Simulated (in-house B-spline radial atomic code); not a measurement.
Configurations of Ac⁷⁺, with energies counted from [Xe] 4f14 5d10 6s2 6p2. All numbers are computed (Dirac-Hartree-Fock, average of configuration; Fermi nucleus of rms radius 5.66974 fm) with an all-electron radial atomic-structure program (B-spline basis), not measured. Energies include first-order Breit, QED and recoil terms.

Occupations are held fixed; configurations that lie above the ionisation limit could autoionise.

```tsv
configuration	E - E(ref) (eV)	highest orbital	its <r> (bohr)
[Xe] 4f14 5d10 5f1 6s1 6p2	41.207	5f7/2	1.398
[Xe] 4f14 5d10 6s2 6p1 9s1	69.385	9s1/2	6.514
[Xe] 4f14 5d9 5f1 6s2 6p2	88.734	5f7/2	1.362
[Xe] 4f14 5d9 5g1 6s2 6p2	131.74	5g7/2	3.123
[Kr] 4d9 4f14 5s2 5p6 5d10 6s2 6p3	651.97	6p3/2	1.754
[Kr] 4d9 4f14 5s2 5p6 5d10 5f1 6s2 6p2	668.84	5f7/2	1.327
```

(1) Order these further configurations by energy, lowest first.
A. [Xe] 4f13 5d10 6s2 6p2 7g1
B. [Xe] 4f14 5d10 6s1 6p2 6d1
C. [Xe] 4f14 5d9 6s2 6p2 10f1
D. [Kr] 4d9 4f14 5s2 5p6 5d10 6s2 6p2 9f1
E. [Xe] 4f13 5d10 6s2 6p2 8s1

(2) How far above the reference does [Xe] 4f13 5d10 5g1 6s2 6p2 lie?

Results:

(1) B (51.105 eV), C (156.04 eV), E (364.48 eV), A (383.24 eV), D (734.38 eV).

(2) 365.7 eV; its least bound orbital is 5g7/2 with <r> = 3.125 bohr.

Cost: 13 timed runs behind this took 1.4 to 2 s of wall time each (median 1.6 s), on one thread (processor not recorded).
